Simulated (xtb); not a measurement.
C3H6AuN, triplet, from a rough starting geometry (GFN-xTB shapes and energies of metal compounds can be far from the true ones) (the multiplicity is a formal guess); xtb with GFN2-xTB.

xtb was given this input:
```
$ xtb mol.xyz --gfn 2 --uhf 2 --opt vtight --json

# file mol.xyz
11

Au     0.88244714     0.25719265    -0.97412935
C      2.19815675     0.66539926    -2.41192617
H      3.08016291     0.01017871    -2.37368878
H      2.61674482     1.69914668    -2.33193359
H      1.86913344     0.59074153    -3.43386877
C     -2.08645249    -0.64452217     2.24422076
N     -1.12764010    -0.32634819     1.21168069
C     -0.38748972    -0.12576454     0.43330319
H     -2.25016580     0.23417197     2.89893036
H     -1.71164877    -1.47126601     2.79929602
H     -3.12236842    -0.86798826     1.82665665
```

It wrote (shortened):

```
   ID    Z sym.   atoms
    1   79 Au     1
    2    6 C      2, 6, 8
    3    1 H      3-5, 9-11
    4    7 N      7

           -------------------------------------------------
          |                Calculation Setup                |
           -------------------------------------------------

           -------------------------------------------------
          |                 G F N 2 - x T B                 |
           -------------------------------------------------

          ...................................................
          :                      SETUP                      :
          :.................................................:
          :  # basis functions                  32          :
          :  # atomic orbitals                  31          :
          :  # shells                           17          :
          :  # electrons                        34          :
          :  max. iterations                   250          :
          :  Hamiltonian                  GFN2-xTB          :
          :  restarted?                      false          :
          :  GBSA solvation                  false          :
          :  PC potential                    false          :
          :  electronic temp.          300.0000000     K    :
          :  accuracy                    1.0000000          :
          :  -> integral cutoff          0.2500000E+02      :
          :  -> integral neglect         0.1000000E-07      :
          :  -> SCF convergence          0.1000000E-05 Eh   :
          :  -> wf. convergence          0.1000000E-03 e    :
          :  Broyden damping             0.4000000          :
          :  net charge                          0          :
          :  unpaired electrons                  2          :
          ...................................................

 iter      E             dE          RMSdq      gap      omega  full diag
   1    -16.1860684 -0.161861E+02  0.391E+00    0.08       0.0  T
   2    -16.1517821  0.342863E-01  0.449E+00    0.03       1.0  T
   3    -16.2397121 -0.879300E-01  0.208E+00    0.03       1.0  T
   4    -16.2094003  0.303119E-01  0.325E+00    0.02       1.0  T
   5    -16.2263272 -0.169269E-01  0.247E+00    0.03       1.0  T
   6    -16.2568992 -0.305720E-01  0.252E-01    0.03       1.0  T
   7    -16.2572879 -0.388768E-03  0.655E-02    0.03       1.0  T
   8    -16.2572285  0.594487E-04  0.118E-01    0.03       1.0  T
   9    -16.2572713 -0.428263E-04  0.773E-02    0.03       1.0  T
  10    -16.2572956 -0.242551E-04  0.130E-02    0.03       2.3  T
  11    -16.2572972 -0.158331E-05  0.715E-03    0.03       4.2  T
  12    -16.2572973 -0.110854E-06  0.282E-03    0.03      10.7  T
  13    -16.2572973 -0.360722E-07  0.250E-04    0.03     120.8  T
  14    -16.2572973  0.453369E-09  0.453E-04    0.03      66.5  T

   *** convergence criteria satisfied after 14 iterations ***

 transition dipole moment (au) for excitation:          17          18
     X       Y       Z
   0.1159   0.0698   0.0514  total (au/Debye):    0.145   0.368
 dE (eV)             :    6.600
 oscillator strength :  0.47898E-02

         :::::::::::::::::::::::::::::::::::::::::::::::::::::
         ::                     SUMMARY                     ::
         :::::::::::::::::::::::::::::::::::::::::::::::::::::
         :: total energy             -15.988143675788 Eh    ::
         :: gradient norm              0.551500919047 Eh/a0 ::
         :: HOMO-LUMO gap              0.027122006601 eV    ::
         ::.................................................::
         :: SCC energy               -16.257329477452 Eh    ::
         :: -> isotropic ES            0.016647084884 Eh    ::
         :: -> anisotropic ES          0.003695555320 Eh    ::
         :: -> anisotropic XC          0.010686182819 Eh    ::
         :: -> dispersion             -0.005457194289 Eh    ::
         :: repulsion energy           0.269185801664 Eh    ::
         :: add. restraining           0.000000000000 Eh    ::
         :: total charge              -0.000000000000 e     ::
         :::::::::::::::::::::::::::::::::::::::::::::::::::::

      -----------------------------------------------------------
     |                   =====================                   |
     |                        A N C O P T                        |
     |                   =====================                   |
     |               Approximate Normal Coordinate               |
     |                Rational Function Optimizer                |
      -----------------------------------------------------------
      -----------------------------------------------------------
     |                   =====================                   |
     |                        A N C O P T                        |
     |                   =====================                   |
     |               Approximate Normal Coordinate               |
     |                Rational Function Optimizer                |
      -----------------------------------------------------------

          ...................................................
          :                      SETUP                      :
          :.................................................:
          :   optimization level         verytight          :
          :   max. optcycles                   220          :
          :   ANC micro-cycles                  20          :
          :   degrees of freedom                27          :
          :.................................................:
          :   RF solver                   davidson          :
          :   write xtbopt.log                true          :
          :   linear?                        false          :
          :   energy convergence         0.1000000E-06 Eh   :
          :   grad. convergence          0.2000000E-03 Eh/α :
          :   maxmium RF displ.          1.0000000          :
[...]
 * total energy  :   -16.0829512 Eh     change       -0.5732430E-06 Eh
 * total energy  :   -16.0829518 Eh     change       -0.5739994E-06 Eh
 * total energy  :   -16.0829523 Eh     change       -0.4856282E-06 Eh
 * total energy  :   -16.0829528 Eh     change       -0.5194236E-06 Eh
 * total energy  :   -16.0829533 Eh     change       -0.4638887E-06 Eh
 * total energy  :   -16.0829536 Eh     change       -0.2981642E-06 Eh
 * total energy  :   -16.0829534 Eh     change        0.1614423E-06 Eh
 * total energy  :   -16.0829539 Eh     change       -0.5356727E-06 Eh
 * total energy  :   -16.0829541 Eh     change       -0.1957192E-06 Eh
 * total energy  :   -16.0829508 Eh     change        0.3356988E-05 Eh
 * total energy  :   -16.0829543 Eh     change       -0.3517269E-05 Eh
 * total energy  :   -16.0829544 Eh     change       -0.8928855E-07 Eh
   *** GEOMETRY OPTIMIZATION CONVERGED AFTER 147 ITERATIONS ***
         :: total energy             -16.082954388006 Eh    ::
[...]
         :: HOMO-LUMO gap              1.621121011716 eV    ::
         ::.................................................::
         :: SCC energy               -16.270561351774 Eh    ::
         :: -> isotropic ES            0.018213960897 Eh    ::
         :: -> anisotropic ES          0.003978338201 Eh    ::
         :: -> anisotropic XC          0.012980273289 Eh    ::
         :: -> dispersion             -0.005804563183 Eh    ::
         :: repulsion energy           0.187606963768 Eh    ::
         :: add. restraining           0.000000000000 Eh    ::
         :: total charge               0.000000000000 e     ::
         :::::::::::::::::::::::::::::::::::::::::::::::::::::

           -------------------------------------------------
          |                Property Printout                |
           -------------------------------------------------

    * Orbital Energies and Occupations

         #    Occupation            Energy/Eh            Energy/eV
      -------------------------------------------------------------
         1        2.0000           -0.6367176             -17.3260
       ...           ...                  ...                  ...
         6        2.0000           -0.5047466             -13.7349
         7        2.0000           -0.4870344             -13.2529
         8        2.0000           -0.4722113             -12.8495
         9        2.0000           -0.4718692             -12.8402
        10        2.0000           -0.4387508             -11.9390
        11        2.0000           -0.4386323             -11.9358
        12        2.0000           -0.4234988             -11.5240
        13        2.0000           -0.4209900             -11.4557
        14        2.0000           -0.4152214             -11.2988
        15        2.0000           -0.4134291             -11.2500
        16        2.0000           -0.4044473             -11.0056
        17        1.0000           -0.3502707              -9.5314
        18        1.0000           -0.2706117              -7.3637 (HOMO)
        19                         -0.2110366              -5.7426 (LUMO)
        20                         -0.0770304              -2.0961
        21                          0.0183860               0.5003
        22                          0.0994643               2.7066
        23                          0.1417399               3.8569
        24                          0.1528419               4.1590
        25                          0.1964999               5.3470
        26                          0.2123971               5.7796
        27                          0.2205889               6.0025
        28                          0.2298678               6.2550
        29                          0.2325745               6.3287
       ...                                ...                  ...
        31                          0.7470578              20.3285
      -------------------------------------------------------------
                  HL-Gap            0.0595751 Eh            1.6211 eV
             Fermi-level           -0.3090916 Eh           -8.4108 eV

     #   Z          covCN         q      C6AA      α(0)
     1  79 Au       1.906     0.214   277.288    31.899
     2   6 C        3.710    -0.168    23.920     6.990
     3   1 H        0.926     0.025     2.657     2.549
     4   1 H        0.926     0.025     2.654     2.548
     5   1 H        0.925     0.025     2.655     2.548
     6   6 C        3.693    -0.032    21.334     6.609
     7   7 N        1.821    -0.137    24.754     7.372
     8   6 C        1.893    -0.094    33.702     9.376
     9   1 H        0.925     0.057     2.231     2.336
    10   1 H        0.925     0.057     2.230     2.335
    11   1 H        0.924     0.028     2.622     2.532

 Mol. C6AA /au·bohr⁶  :       2139.400642
 Mol. C8AA /au·bohr⁸  :      91277.879268
 Mol. α(0) /au        :         77.093271

Wiberg/Mayer (AO) data.
largest (>0.10) Wiberg bond orders for each atom

 ---------------------------------------------------------------------------
     #   Z sym  total        # sym  WBO       # sym  WBO       # sym  WBO
 ---------------------------------------------------------------------------
     1  79 Au   1.778 --     8 C    0.938     2 C    0.718
     2   6 C    3.836 --     4 H    0.997     3 H    0.996     5 H    0.985
                             1 Au   0.718
     3   1 H    0.999 --     2 C    0.996
     4   1 H    0.999 --     2 C    0.997
     5   1 H    0.998 --     2 C    0.985
     6   6 C    3.975 --     7 N    0.979    11 H    0.972    10 H    0.969
                             9 H    0.969
     7   7 N    3.335 --     8 C    2.217     6 C    0.979
     8   6 C    3.378 --     7 N    2.217     1 Au   0.938
     9   1 H    0.996 --     6 C    0.969
    10   1 H    0.996 --     6 C    0.969
    11   1 H    0.995 --     6 C    0.972
 ---------------------------------------------------------------------------

Topologies differ in total number of bonds
Writing topology from bond orders to xtbtopo.mol

molecular dipole:
                 x           y           z       tot (Debye)
 q only:       -0.193      -0.510      -0.050
   full:       -0.034      -0.836      -0.447       2.412
molecular quadrupole (traceless):
                xx          xy          yy          xz          yz          zz
 q only:        0.761       1.058      -0.197      -0.110      -1.573      -0.565
  q+dip:        1.407       1.261      -1.756      -1.643      -2.364       0.349
   full:        1.557       1.369      -1.446      -0.933      -2.700      -0.111

optimized geometry written to: xtbopt.xyz

           -------------------------------------------------
          | TOTAL ENERGY              -16.082954388006 Eh   |
          | GRADIENT NORM               0.000030342375 Eh/α |
          | HOMO-LUMO GAP               1.621121011716 eV   |
           -------------------------------------------------
```
